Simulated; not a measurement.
Valence configurations of neutral mendelevium (all share [Rn]). Method: non-relativistic Kohn-Sham, PBE, spin-polarised, spherical densities, point nucleus; open shells are filled with parallel spins first (spin-orbit coupling, left out, can overturn this in heavy ions); relativity is left out, which matters for an element this heavy; computed with a radial shooting solver on a logarithmic mesh with Libxc functionals. Order these by energy: 5f13 6d1 7s0.5 7p0.5; 5f13 7s2; 5f12.5 7s2 7p0.5; 5f13 6d1 7s1; 5f13 7s1 7p1; 5f13.5 7s1.5; 5f13 6d1 7p1; 5f14 7s1; 5f12 7s2 7p1; 5f14 6d1.

Answer. From the lowest, in eV above it: 5f14 7s1 0.000; 5f14 6d1 2.009; 5f13.5 7s1.5 3.359; 5f13 7s2 8.211; 5f13 6d1 7s1 9.164; 5f13 7s1 7p1 9.820; 5f13 6d1 7s0.5 7p0.5 10.118; 5f13 6d1 7p1 11.076; 5f12.5 7s2 7p0.5 15.759; 5f12 7s2 7p1 25.185. NIST lists [Rn] 5f13 7s2 as the ground configuration; this level of theory puts 5f14 7s1 lower, by 8.211 eV. The energies are those of spherical high-spin densities, not of single terms. Relativity is left out, which favours d and f over s occupation in heavy atoms.

Cost: 10 timed runs behind this took 0.29 to 0.35 s of wall time each (median 0.32 s), on one thread (processor not recorded).
